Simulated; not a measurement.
Ionisation ladder of fermium, from Fm2+ to Fm8+. Each ion is in the ground configuration listed by NIST, and IE = E(next ion) - E(this ion). Calculated with a radial shooting solver on a logarithmic mesh with Libxc functionals: scalar-relativistic Kohn-Sham, SCAN, spin-polarised, spherical densities, finite nucleus; open shells are filled with parallel spins first (spin-orbit coupling, left out, can overturn this in heavy ions); meta-GGA in the generalised Kohn-Sham scheme; Fermi nuclear charge, rms radius 5.89 fm (estimated from 0.836 A^(1/3) + 0.57 fm).

species  configuration  E (hartree)  IE, Delta-SCF (eV)  <r> HOMO (bohr)  IE, NIST (eV)       kind  error (eV)
Fm2+         [Rn] 5f12  -34697.1759              26.425             1.11           23.2  semi-emp.      +3.225
Fm3+         [Rn] 5f11  -34696.2048              41.907             1.07           39.3  semi-emp.      +2.607
Fm4+         [Rn] 5f10  -34694.6647              58.631             1.03             55     theory      +3.631
Fm5+          [Rn] 5f9  -34692.5101              76.457            0.998             74     theory      +2.457
Fm6+          [Rn] 5f8  -34689.7003              95.262            0.971             93     theory      +2.262
Fm7+          [Rn] 5f7  -34686.1995              121.47            0.935            120     theory        +1.5
Fm8+          [Rn] 5f6  -34681.7354              142.61            0.915            136     theory        +6.6

Reference values: NIST Atomic Spectra Database (exp. = measured, semi-emp. = semi-empirical, theory = theoretical value adopted there). The ionisation energy per charge of the ion left behind rises most, in proportion, at Fm3+ ([Rn] 5f11), from 8.808 to 10.477 eV. Open shells are spherical and high-spin; term and fine-structure splittings are not resolved. Spin-orbit splitting is averaged out at the scalar-relativistic level.

Run times: 8 timed runs behind this took 0.32 to 0.42 s of wall time each (median 0.38 s), on one thread (processor not recorded).
